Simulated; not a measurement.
Consider the redistribution: `BC(=N)F` + `[SiH3][SiH2][InH2]` → `B[SiH2][InH2]` + `N=C(F)[SiH3]`.

Computed with an electronic-structure code on PBE0-D4/def2-TZVP structures; ΔE is electronic, products minus reactants. CCSD(T)/CBS adds triple-zeta CCSD(T) − MP2 to the extrapolated MP2 energy (def2 sets, frozen cores). DFT in def2-TZVPP. Elements past krypton have def2 core potentials. For In outer-core shells are correlated without core-valence functions, which leaves a few kJ/mol of doubt a bond. One conformer a species, not always the lowest.

(1) Is it downhill or uphill in electronic energy at CCSD(T)/CBS, and by how much? (Estimate.)

(2) What do these levels give: PBE-QIDH, PBE, HF/def2-SVP, MP2/def2-TZVPP, SCS-MP2/def2-QZVPP, MP2/CBS(def2)? (Estimate.)

Largest T1 diagnostic among the species: 0.015.

Results:

(1) Computed: Uphill: ΔE = +4.2 kcal/mol.

(2) The calculation gave: PBE-QIDH 5.1, PBE 2.4, HF/def2-SVP 18.7, MP2/def2-TZVPP 2.8, SCS-MP2/def2-QZVPP 5.0, MP2/CBS(def2) 2.2 kcal/mol.

At CCSD(T), def2-SVP lies +2.7 kcal/mol from the extrapolated value and def2-TZVPP +0.6 kcal/mol. In def2-TZVPP, CCSD(T) changes the Hartree–Fock value by −12.4 kcal/mol (the triples alone add −2.1 kcal/mol) and MP2 changes it by −14.4 kcal/mol. From r2SCAN to r2SCAN0 (25 % exact exchange), in def2-TZVPP and without D4, ΔE moves by +1.7 kcal/mol.

Wall-clock times of runs on species here (7 to 10 atoms): CCSD(T)/def2-SVP single point (4 runs), 1.6 to 4.8 s each; MP2/def2-QZVPP single point (4 runs), 12 to 26 s each; PBE0-D4/def2-TZVP relaxation (4 runs), 19 to 65 s each; PBE0-D4/def2-TZVP vibrational analysis (4 runs), 57 s to 3 min each. They ran on 2 threads of Arm Neoverse V1 or Arm Neoverse V2. The hosts were shared, and the program was a development build.
